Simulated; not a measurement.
Reaction (SMILES): C[SiH](Cl)O[SiH3] → C[SiH]O[SiH3] + Cl atom (the Cl-Si bond at the site shown breaks; other sites are not compared here)
Each molecule is optimised on its own at B3LYP-D3(BJ)/def2-TZVP, one conformer each, not searched for the lowest. Frequencies are from the program.
Geometry of the first species:
```
O
Si 1 1.6276
Si 1 1.6450 2 145.31
H 2 1.4749 1 109.50 3 -86.41
H 3 1.4778 1 107.52 2 170.67
H 3 1.4788 5 109.85 1 -119.71
H 3 1.4805 5 109.75 6 -120.44
C 2 1.8505 4 112.86 1 122.93
H 8 1.0912 2 110.61 4 177.27
H 8 1.0913 9 108.41 2 121.50
H 8 1.0923 9 108.45 10 117.59
Cl 2 2.0759 4 106.28 1 -117.24
```

Quantity: bond dissociation energy (0 K, with B3LYP-D3(BJ) harmonic zero-point energies), in kJ/mol. Correlated levels leave the core frozen unless marked. UHF or UKS for open shells. No spin-orbit coupling. No relativistic terms. CBS(X,Y): correlation extrapolated as X^-3; Hartree-Fock from the larger set.

CCSD(T)/CBS(cc-pV(T+d)Z,cc-pV(Q+d)Z) gives 497.1 kJ/mol.

**Question.** Another calculation gave 477.4 kJ/mol. Which level was it?
(A) wB97M-V/def2-TZVPD
(B) r2SCAN/def2-TZVPD
(C) revPBE/def2-TZVPD
(D) SVWN5/def2-TZVPD

**Answer.** B, r2SCAN/def2-TZVPD. The others give 448.6 (revPBE), 497.8 (wB97M-V), 536.5 (SVWN5) kJ/mol.
